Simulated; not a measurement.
All-electron atom: Cf XLVI in [Kr] 4d10 5s2 5p5 (not the ground configuration).

All-electron calculation, scalar-relativistic Kohn-Sham, r2SCAN, spin-polarised, spherical densities, finite nucleus; open shells are filled with parallel spins first (spin-orbit coupling, left out, can overturn this in heavy ions); meta-GGA in the generalised Kohn-Sham scheme; Fermi nuclear charge, rms radius 5.84 fm (estimated from 0.836 A^(1/3) + 0.57 fm). Program: a radial shooting solver on a logarithmic mesh with Libxc functionals.

Energy parts (eV):
part                       energy
total                  -857905.37
kinetic                1045629.65
electron-nucleus      -2088403.89
Hartree                 196757.57
exchange-correlation    -11888.69

Orbitals (lengths in bohr, moments of r in powers of bohr; <r^-3> diverges for s and p1/2):
orbital  occ.  eigenvalue (eV)  <1/r>  <r^-3>
1s up       1        -137748.2  138.0       -
1s down     1        -137747.4  138.0       -
2s up       1        -28175.13  32.59       -
2s down     1        -28174.92  32.59       -
2p up       3        -23256.86  26.20   62410
2p down     3        -23256.35  26.20   62410
3s up       1        -8851.252  12.02       -
3s down     1        -8850.902  12.02       -
3p up       3        -7495.407  10.25   15820
3p down     3        -7494.962  10.25   15810
3d up       5        -6443.381  9.414    1643
3d down     5        -6442.909  9.414    1644
4s up       1        -3700.392  5.576       -
4s down     1        -3699.645  5.573       -
4p up       3        -3222.005  4.909    5025
4p down     3        -3221.365  4.907    5021
4d up       5        -2805.922  4.517   509.9
4d down     5        -2805.128  4.517   509.9
5s up       1        -1944.690  3.002       -
5s down     1        -1940.629  3.006       -
5p up       3        -1745.653  2.712    1948
5p down     2        -1741.462  2.713    1949

The highest occupied level is 5p down at -1741.5 eV. The electron density at the nucleus is 1.151e+07 e/bohr^3 (large components only). The spin density at the nucleus is -9.82 e/bohr^3 (1s -40.06, 2s 20.08, 3s 22.93, 4s 51.28, 5s -64.05). The density falls to 0.001 e/bohr^3 at r = 1.19 bohr. Summed over all electrons, <r^2> = 4.219 bohr^2, which gives a Langevin (diamagnetic) susceptibility term of -3.34 x 10^-6 cm^3/mol.

The calculation behind this took 0.19 s of wall time on one thread (processor not recorded).
